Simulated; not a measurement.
Values are calculated unless marked as measured or tabulated.
Pu46+, 48 electrons, occupied as [Kr] 4d10 4f2. Code: a radial shooting solver on a logarithmic mesh with Libxc functionals. Model: non-relativistic Kohn-Sham, PBE, spin-polarised, spherical densities, point nucleus; open shells are filled with parallel spins first (spin-orbit coupling, left out, can overturn this in heavy ions); relativity is left out, which matters for an element this heavy.

Unscreened Slater integrals over Kohn-Sham orbitals (eV). They are taken over the spin-up orbitals.

\begin{tabular}{lr}
integral & value \\ \hline
F0(4f,4f) & 85.463 \\
F2(4f,4f) & 46.085 \\
F4(4f,4f) & 30.293 \\
F6(4f,4f) & 22.238 \\
F0(4f,4d) & 80.190 \\
F2(4f,4d) & 39.837 \\
F4(4f,4d) & 25.790 \\
G1(4f,4d) & 39.204 \\
G3(4f,4d) & 27.549 \\
G5(4f,4d) & 20.397 \\
F0(4f,4p) & 78.387 \\
F2(4f,4p) & 38.799 \\
G2(4f,4p) & 28.342 \\
G4(4f,4p) & 21.328 \\
F0(4f,4s) & 77.828 \\
G3(4f,4s) & 23.534 \\
F0(4d,4d) & 77.199 \\
F2(4d,4d) & 39.483 \\
F4(4d,4d) & 26.915 \\
F0(4d,4p) & 75.606 \\
F2(4d,4p) & 38.739 \\
G1(4d,4p) & 46.878 \\
G3(4d,4p) & 30.374 \\
F0(4d,4s) & 75.073 \\
G2(4d,4s) & 35.634 \\
F0(4p,4p) & 74.377 \\
F2(4p,4p) & 38.905 \\
F0(4p,4s) & 73.886 \\
G1(4p,4s) & 49.733 \\
F0(4s,4s) & 73.456 \\
\end{tabular}

Derived for the open shells (J is the average intra-shell exchange parameter used in DFT+U). 4f: F4/F2 = 0.657, F6/F2 = 0.483, J = (286 F2 + 195 F4 + 250 F6)/6435 = 3.830 eV.

Run time: the run behind this needed 0.17 s of wall time on one thread (processor not recorded).
